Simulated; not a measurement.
The gradient vanishes at this geometry of Si(OH)4 (point group D2h).

```xyz
9

Si     0.0000     0.0000     0.0000
O      1.6341     0.1395     0.4268
H      2.0508    -0.6622     0.7746
O      0.1395     1.6341    -0.4268
H     -0.6622     2.0508    -0.7747
O     -1.6341    -0.1395    -0.4268
H     -2.0508     0.6622    -0.7746
O     -0.1395    -1.6341     0.4268
H      0.6622    -2.0508     0.7747
```
Charge 0, spin multiplicity 1.

Task: Minimum or saddle, according to PBE/def2-TZVP, restricted?

Result: First-order saddle, 248i cm⁻¹. Vibrational wavenumbers (cm⁻¹): 248i, 123, 321, 417, 437, 452, 454, 502, 559, 563, 696, 772, 833, 837, 913, 1040, 1054, 3757, 3758, 3772, 3776. The lowest imaginary mode moves mainly H3, H5, H7, H9. Stepping along it and relaxing lowers the energy by 230.6 kJ/mol: the bonds are kept, in a shape that is four-coordinate with largest angles of 114° and 114° (that point against this one: O–Si 1.65 against 1.69 Å; sorted bond angles differing by up to 66°), and the point group is then D2d (probably a shallow saddle point (45i cm⁻¹; another run reaches a lower structure with the same bonds)). Further pushes lead 0.02 kJ/mol lower still, to a minimum (same bonds, four-coordinate with largest angles of 114° and 114°; S4). Another start of this set ends 7.65 kJ/mol lower than the final point (tetrahedral; that end against this one: another conformation or arrangement; S4).
